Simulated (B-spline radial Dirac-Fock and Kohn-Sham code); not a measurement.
Level of theory: Dirac-Fock energy differences between relaxed states, corrected for Breit and QED terms; an atomic code on a B-spline grid. The model has no electron correlation.

**Question.** Identify the element and charge state from the binding energies below (tabulated ground configuration; the least bound level is included).

```
level  binding energy (eV)
    K              84773.5
   L1              19833.6
   L2              19312.4
   L3              17539.0
```

**Answer.** Pt⁶⁸⁺: Z = 78 with 10 electrons, [He] 2s2 2p6. The hydrogen-like estimate √(E/Ry) = 78.9 for the K level lies 0.9 above Z (screening lowers it, relativity raises it); the outermost level, at 17539.0 eV, fixes the charge.

**Question.** Identify the element and charge state from the binding energies below (tabulated ground configuration; the least bound level is included).

```
level  binding energy (eV)
   1s              33108.5
2p1/2               5881.5
2p3/2               5607.7
   3s               2103.5
3p1/2               1971.5
3p3/2               1912.1
   3d               1708.9
```

**Answer.** Te²⁹⁺: Z = 52 with 23 electrons, [Ar] 3d5. The hydrogen-like estimate √(E/Ry) = 49.3 for the K level lies 2.7 below Z (screening lowers it, relativity raises it); the outermost level, at 1708.9 eV, fixes the charge.

**Question.** Identify the element and charge state from the binding energies below (tabulated ground configuration; the least bound level is included).

```
level  binding energy (eV)
   L1              20537.1
   M1               5250.7
   N3               1032.6
   N7                394.5
   O5                145.2
   P1                99.25
 P2,3                72.80
```

**Answer.** Th⁵⁺: Z = 90 with 85 electrons, [Xe] 4f14 5d10 6s2 6p5.

Values without a named source are computed, but for edge energies of neutral atoms, which are taken from tables.
